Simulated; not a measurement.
Gas-phase electronic energies from the program, PBE0-D4/def2-TZVP geometries. CCSD(T)/CBS is the MP2 limit (def2-TZVPP, def2-QZVPP) plus CCSD(T) − MP2 in def2-TZVPP, frozen cores. This one scheme is used for every species. Functionals use def2-TZVPP. Each species was taken in one conformer, which may not be the lowest.

Consider the ligand exchange at the Si–C bond: `O[SiH2][SiH2]CF` + `O=CO` → `O=CO[SiH2][SiH2]O` + `CF`.

CCSD(T)/CBS gives -116.2 kJ/mol.

Question: Another level gave -102.9 kJ/mol. Which?
A. ωB97M-V/def2-TZVPP
B. PBE0/def2-TZVPP
C. HF/def2-TZVPP
D. PBE/def2-TZVPP

Answer: B. PBE0 -102.9, ωB97M-V -112.8, PBE -97.3, HF/def2-TZVPP -124.1 kJ/mol.

Largest T1 diagnostic among the species: 0.016.

In def2-TZVPP, CCSD(T) changes the Hartree–Fock value by +9.1 kJ/mol (the triples alone add +0.1 kJ/mol) and MP2 changes it by +5.8 kJ/mol. From PBE to PBE0 (25 % exact exchange), in def2-TZVPP and without D4, ΔE moves by −5.6 kJ/mol.

CCSD(T)/CBS has its own doubt, a few kJ/mol and more with outer-core shells, so smaller differences from it don't rank the levels.

Wall-clock times of runs on species here: CCSD(T)/def2-QZVPP single point (2 runs), 16 s to 8 min each. They ran on 2 threads of AMD EPYC (where recorded). Some shared hosts; development build.
